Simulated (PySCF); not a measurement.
Cost against size for one kind of job: GIAO PBE0/pcSseg-1 NMR shielding, non-relativistic, gas phase (PySCF 2.14.0, density-fitted response routines); work: shieldings, charges and field gradients. Hardware: one thread of an Arm Neoverse N1, no GPU (shared host). The host was shared with other jobs, so the times are rough.

| species (SMILES) | atoms | electrons | basis functions | SCF cycles | wall time |
| --- | --- | --- | --- | --- | --- |
| C#[C][Mg][CH3] | 8 | 34 | 87 | 14 | 7.3 s |
| FCCCS | 12 | 50 | 127 | 12 | 15 s |
| [BH3-][S@+](C)/C=C/CF | 17 | 64 | 176 | 14 | ? |
| CS[B-](C)(C)[PH3+] | 18 | 66 | 176 | 12 | 45 s |
| CO[SiH2]OC[C@H](F)[SiH3] | 19 | 82 | 205 | 14 | 65 s |
| B[SiH2]O[SiH](O[SiH3])O[SiH3] | 19 | 96 | 219 | 14 | 81 s |
| CC#C[C@H](Br)CB(Cl)Cl | 15 | 110 | 221 | 12 | 92 s |

Question: Estimate the withheld figures.

Answer: `[BH3-][S@+](C)/C=C/CF`: 44 s.

Question: With all rows, how does the wall time grow with the number of basis functions N?

Answer: A straight line through log(time) against log(N) has slope 2.7 between N = 87 and 221, and the rows scatter about it by a factor of about 1.1 (standard error of the fit). This is a fit to these rows, whose iteration counts differ, not the method's formal scaling.
